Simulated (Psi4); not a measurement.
HO (SMILES [OH-]), charge -1, singlet, geometry from GFN2-xTB (a gas-phase anion, which may not be bound at this level).

Input for Psi4:
```
memory 2 GB

molecule mol {
-1 1
  O    -0.000000   -0.000000   -0.108754
  H     0.000000    0.000000    0.870031
}

set basis 6-311g**
set reference rks

energy('b3lyp')
print_variables()
```

Problem. What does this run give for the total energy, number of basis functions, nuclear repulsion energy?

Solution. 
```yaml
total_energy: -75.7634 Eh
number_of_basis_functions: 24
nuclear_repulsion_energy: 4.3252 Eh
```

A gas-phase anion may not be bound at this level; its values then depend on the basis.
